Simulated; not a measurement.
Family: paddlewheels M2(formate)4. Gas-phase values, no solvent. Each species was relaxed from one start; no search for lower structures was made at this level. Multiplicities of some members were assumed. In the def2 sets, heavy atoms carry core potentials. All members: neutral, multiplicity 1. Level: B3LYP-D3(BJ)/def2-TZVP // r2SCAN-D4/def2-SVP, beside PBE-D3(BJ)/def2-TZVP // r2SCAN-D4/def2-SVP at the same geometries. B3LYP has the VWN-RPA correlation part, as in Gaussian.  The removal energy is E(N − 1 electrons) − E(N electrons) at the parent's geometry.

| species | vertical ionisation energy (Delta-SCF), PBE (eV) | vertical ionisation energy (Delta-SCF), B3LYP-D3(BJ) (eV) |
|---|---|---|
| W2(HCO2)4 | 6.79 | 6.59 |
| MoW(HCO2)4 | 7.01 | withheld |
| Mo2(HCO2)4 | 7.29 | 7.18 |
| Rh2(HCO2)4 | 7.69 | 8.39 |
| Zn2(HCO2)4 | 9.07 | 9.83 |

Task: Fit y = a + b·x, y being the vertical ionisation energy (Delta-SCF) at the first level, to the 4 complete rows by least squares, with x = the PBE value in eV. Give a, b and the rms residual, and predict the withheld value.

Result: Means of the 4 rows: x̄ = 7.71, ȳ = 7.9975 eV. Σ(x − x̄)² = 2.8728 and Σ(x − x̄)(y − ȳ) = 4.1226, so b = 1.435 and a = ȳ − b·x̄ = -3.066 eV. The rms residual is 0.248 eV. At x = 7.01 the line gives 6.99 eV. The run for MoW(HCO2)4 gave 6.84 eV, so the line is off by 0.15 eV, within twice the rms residual.

Codes: unnamed code.
